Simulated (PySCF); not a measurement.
**Substituent effects on chemical shifts**

Parent skeleton `[CH:1]1=[CH:2][S:3][SiH2:4]1`; one hydrogen on atom 2 is replaced by X. Hydrogens on one atom are averaged.

One averaged value for each set of equivalent atoms, in vacuum, non-relativistic Hamiltonian, one conformer. Shielding tensors at PBE0/pcSseg-1 (GIAO); structure optimised with GFN2-xTB; PySCF 2.14.

Shifts are taken against calculated references (same method and geometry level): TMS for 13C (186.93 ppm) and 29Si (349.16 ppm) and 1H (31.72 ppm); 33S (503.73 ppm) vs CS2.

Parent (X = H): C1 122.6, C2 170.2, S3 -32.8, Si4 -18.8, H(C1) 5.23, H(Si4) 5.58 ppm. Effects are Δδ = δ(X) − δ(H), positive for deshielding.

(1) Order these by the shift of C2, most shielded first.
A. X = N=CH2
B. X = CH=NMe
C. X = N-pyrrolyl
D. X = SCH3
E. X = cPent
F. X = ethynyl

(2) Order these by the shift of Si4, most shielded first.
A. X = iPr
B. X = CH=NMe
C. X = ethynyl
D. X = N-pyrrolyl
E. X = propynyl
F. X = SCH3

(3) Order these by the shift of C1, most shielded first.
A. X = SCH3
B. X = ethynyl
C. X = CH2CF3
D. X = N=CH2
E. X = cPent
F. X = iPr

## Answers

(1) F (-13.1 ppm), C (-9.3 ppm), B (-2.6 ppm), A (-0.8 ppm), D (+8.6 ppm), E (+19.2 ppm).

(2) D (-28.1 ppm), F (-24.6 ppm), A (-22.5 ppm), E (-19.8 ppm), C (-17.9 ppm), B (-12.4 ppm).

(3) A (-16.5 ppm), F (-10.7 ppm), E (-7.2 ppm), C (-1.2 ppm), D (+7.9 ppm), B (+10.3 ppm).

Timing: 10 timed runs behind this (PBE0/pcSseg-1 NMR shielding; inputs of 8 to 21 atoms) needed 16 to 95 s of wall time each (median 44 s), on one thread of Arm Neoverse N1. The hosts were shared with other jobs.
